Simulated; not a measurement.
Task: Valence configurations of Lr2+ (all share [Rn]). Calculated with a radial shooting solver on a logarithmic mesh with Libxc functionals: Dirac Kohn-Sham, PBE, spin-unpolarised, spherical densities, point nucleus; open shells fill j = l - 1/2 first. Order these by energy: 5f14 7p1; 5f13 6d1 7s1; 5f13.5 6d0.5 7s1; 5f14 7s1; 5f13 7s1 7p1; 5f14 6d1; 5f12 7s1 7p2; 5f13.5 7s1 7p0.5; 5f13 7s2; 5f14 6d0.5 7s0.5.

Result: From the lowest, in eV above it: 5f14 7s1 0.000; 5f14 6d0.5 7s0.5 1.105; 5f14 6d1 2.291; 5f14 7p1 5.041; 5f13.5 6d0.5 7s1 5.698; 5f13.5 7s1 7p0.5 7.476; 5f13 7s2 10.984; 5f13 6d1 7s1 12.240; 5f13 7s1 7p1 16.495; 5f12 7s1 7p2 39.381. NIST lists [Rn] 5f14 7s1 as the ground configuration; this level of theory agrees among the configurations tried. The energies are those of spherical spin-averaged densities, not of single terms.

Run times: 10 timed runs behind this took 0.24 to 0.26 s of wall time each (median 0.26 s), on one thread (processor not recorded).
